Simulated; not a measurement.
Cartesian coordinates (Å):
SMILES: N[C][SiH3]
```xyz
8

N      1.6614     0.2849    -0.1374
C      0.4579    -0.2603    -0.4755
Si    -1.2580    -0.1640     0.1727
H      2.3712    -0.3662     0.1958
H      2.0595     0.9428    -0.8064
H     -1.3562    -0.6367     1.5955
H     -2.1307    -1.0349    -0.6688
H     -1.8050     1.2344     0.1242
```
Charge 0, spin multiplicity 3.

The numbers are results of frozen-core CCSD(T)/cc-pVTZ // PBE0-D4/def2-SVP run with an electronic-structure code, not measurements.

| Property | Value |
|---|---|
| HF energy | -384.11655 Ha |
| MP2 correlation energy | -0.45062 Ha |

Task: Estimate the CCSD correlation energy, the (T) correction, the total energy and the T1 diagnostic.

Result: 
```yaml
CCSD correlation energy: -0.49439 Ha
"(T) correction": -0.01813 Ha
CCSD(T) total energy: -384.62907 Ha
T1 diagnostic: 0.018
```
